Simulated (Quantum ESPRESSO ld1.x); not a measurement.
Values are calculated unless marked as measured or tabulated.
The aim is neutral fermium in [Rn] 5f12 7s2. This ld1.x (Quantum ESPRESSO 7.5) run was made with `OMP_NUM_THREADS=1 ld1.x < ld1.in > ld1.out`. Can the result be used? Name any fault.

```
 &input
    zed=100.0,
    iswitch=1,
    rel=1,
    dft='PZ',
    config='[Rn] 5f12 7s2 7s4',
    prefix='ld1',
    max_out_wfc=37,
    file_charge='ld1.rho',
 /
```

Output (excerpt):

```
     Program LD1 v.7.5 starts

 %%%%%%%%%%%%%%%%%%%%%%%%%%%%%%%%%%%%%%%%%%%%%%%%%%%%%%%%%%%%%%%%%%%%%%%%%%%%%%
     Error in routine el_config (18):
     wrong occupancy:4
 %%%%%%%%%%%%%%%%%%%%%%%%%%%%%%%%%%%%%%%%%%%%%%%%%%%%%%%%%%%%%%%%%%%%%%%%%%%%%%

     stopping ...
```

Answer. No (refused). The line at issue: config='[Rn] 5f12 7s2 7s4'. The program stops in el_config with "wrong occupancy:4": an s shell holds at most 2 electrons. The sound input gives -34716.880 hartree.
